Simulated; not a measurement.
Task: Species: the francium ion Fr4+. Configuration: [Xe] 4f14 5d8 6s2 6p5 (not the ground configuration). All-electron calculation, scalar-relativistic Kohn-Sham, PBEsol, spin-unpolarised, spherical densities, point nucleus. Program: a radial shooting solver on a logarithmic mesh with Libxc functionals. Some entries of the table are withheld. Estimate them.

| orbital | occ. | eigenvalue (hartree) | <r> (bohr) |
|---|---|---|---|
| 1s | 2 | (1) | 0.01479 |
| 2s | 2 | -683.7450 | 0.06219 |
| 2p | 6 | -578.1032 | 0.05720 |
| 3s | 2 | -170.2356 | (2) |
| 3p | 6 | (3) | 0.1635 |
| 3d | 10 | -112.4918 | 0.1484 |
| 4s | 2 | -42.74683 | 0.3501 |
| 4p | 6 | -33.00835 | 0.3751 |
| 4d | 10 | -22.48207 | 0.3912 |
| 4f | 14 | -11.05172 | 0.3965 |
| 5s | 2 | -10.15025 | 0.7448 |
| 5p | 6 | -7.23348 | 0.8377 |
| 5d | 8 | (4) | 1.001 |
| 6s | 2 | -2.62387 | 1.623 |
| 6p | 5 | -1.88116 | 1.922 |
| 5f | 0 | -1.19926 | 1.629 |
| 7s | 0 | -1.01210 | 3.309 |

Result: 
(1) 1s eigenvalue (hartree): -3728.009
(2) 3s <r> (bohr): 0.1604
(3) 3p eigenvalue (hartree): -140.4781
(4) 5d eigenvalue (hartree): -3.99684

Cost: the calculation behind this needed 0.23 s (wall time) on one thread (processor not recorded).
